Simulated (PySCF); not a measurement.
Computed IR spectrum (relative IR intensity) of a molecule C₃H₂F₂O₂. Geometry optimised at TPSSh-D3(BJ)/def2-SVP. Other conformers were not sampled. Calculation: TPSSh-D3(BJ)/def2-SVP (PySCF). Frequencies are harmonic and unscaled.

ν (cm⁻¹): 783 (w), 910 (w), 1000 (vw), 1271 (m), 1285 (vs), 1336 (m), 1405 (w), 1833 (m) (against the strongest line: vs over 80 %, s over 45 %, m over 15 %, w over 4 %, vw less)

Task: Pick the molecule that these values belong to.
A) FC1=C(F)OCO1
B) FC1(F)OC=CO1
C) O=C1COC1(F)F
D) C=C1OC(F)(F)O1

Result: D, C=C1OC(F)(F)O1
